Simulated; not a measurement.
A nudged elastic band was laid between two geometries of CH10BNSSi2 (16 atoms, charge 0, multiplicity 1).

All numbers below come from RKS BHLYP-D4/6-31G*.

```json
{
  "movable images": "5",
  "climbing image": "yes",
  "spring": "5.0 eV/Å²",
  "optimiser": "quadratic models (default)",
  "start path": "through a guess of the saddle point",
  "force threshold": "0.05 eV/Å",
  "iteration limit": "58",
  "end points": "relaxed"
}
```

First end point:

```xyz
16
Properties=species:S:1:pos:R:3
C -1.404 -2.138 -1.878
S -1.019 -2.886 -0.258
Si -0.691 -1.123 0.919
Si 1.053 0.215 0.116
B 1.316 1.840 1.284
N 1.016 3.106 0.810
H -2.268 -1.485 -1.812
H -1.635 -2.953 -2.554
H -0.558 -1.587 -2.271
H -0.393 -1.628 2.276
H -1.942 -0.330 0.989
H 2.268 -0.632 0.051
H 0.720 0.604 -1.281
H 1.709 1.749 2.405
H 0.684 3.290 -0.118
H 1.120 3.936 1.365
```

Last end point:

```xyz
16
Properties=species:S:1:pos:R:3
C -1.443 -2.360 -1.807
S -0.716 -2.925 -0.230
Si -0.625 -1.065 0.834
Si 0.756 0.519 -0.197
B 0.660 2.300 0.747
N 1.739 2.768 1.477
H -2.411 -1.898 -1.648
H -1.574 -3.239 -2.427
H -0.787 -1.666 -2.319
H -0.107 -1.422 2.172
H -1.994 -0.521 1.000
H 2.134 -0.035 -0.198
H 0.332 0.630 -1.614
H -0.324 2.971 0.722
H 2.612 2.282 1.556
H 1.726 3.639 1.975
```

Problem. What changes between the two ends?

Solution. No bond is made or broken. The dihedral Si3–Si4–B5–N6 goes from -112 to 110°.

Problem. What energy profile does the band end with?

Solution. The run converged. The highest image is number 3 of 0 to 6, 0.060 eV above the first end and 0.067 eV above the last; the last end lies 0.007 eV below the first. A vibrational analysis at the climbing image gives one clearly imaginary mode, 79i cm⁻¹: a first-order saddle point.

```json
{"image": "0", "path coordinate (Å)": "0.00", "energy (eV)": "0.000", "dihedral Si3–Si4–B5–N6 (°)": "-112"}
{"image": "1", "path coordinate (Å)": "0.91", "energy (eV)": "0.010", "dihedral Si3–Si4–B5–N6 (°)": "-133"}
{"image": "2", "path coordinate (Å)": "1.83", "energy (eV)": "0.041", "dihedral Si3–Si4–B5–N6 (°)": "-156"}
{"image": "3", "path coordinate (Å)": "2.74", "energy (eV)": "0.060", "dihedral Si3–Si4–B5–N6 (°)": "-179"}
{"image": "4", "path coordinate (Å)": "3.70", "energy (eV)": "0.038", "dihedral Si3–Si4–B5–N6 (°)": "156"}
{"image": "5", "path coordinate (Å)": "4.66", "energy (eV)": "0.004", "dihedral Si3–Si4–B5–N6 (°)": "132"}
{"image": "6", "path coordinate (Å)": "5.62", "energy (eV)": "-0.007", "dihedral Si3–Si4–B5–N6 (°)": "110"}
```

Problem. What is the geometry of the highest image?

Solution. 
```xyz
16
Properties=species:S:1:pos:R:3
C -1.440 -2.274 -1.839
S -0.707 -3.019 -0.342
Si -0.585 -1.290 0.923
Si 0.777 0.398 0.057
B 0.809 2.061 1.221
N 1.556 3.167 0.856
H -2.400 -1.819 -1.619
H -1.591 -3.078 -2.550
H -0.779 -1.537 -2.279
H -0.050 -1.799 2.203
H -1.948 -0.760 1.171
H 2.140 -0.163 -0.120
H 0.295 0.726 -1.311
H 0.194 2.137 2.239
H 2.114 3.224 0.025
H 1.594 4.003 1.410
```

Problem. What are the harmonic wavenumbers there?

Solution. 79i, 32, 63, 69, 141, 148, 215, 260, 312, 438, 462, 533, 593, 612, 654, 711, 730, 746, 771, 863, 941, 960, 968, 976, 1034, 1049, 1197, 1404, 1451, 1562, 1566, 1742, 2260, 2276, 2282, 2318, 2690, 3166, 3252, 3262, 3695, 3786 cm⁻¹.

Run time: 10 min on 2 threads of Arm Neoverse V1, with other jobs on the host, peak memory 0.34 GiB.
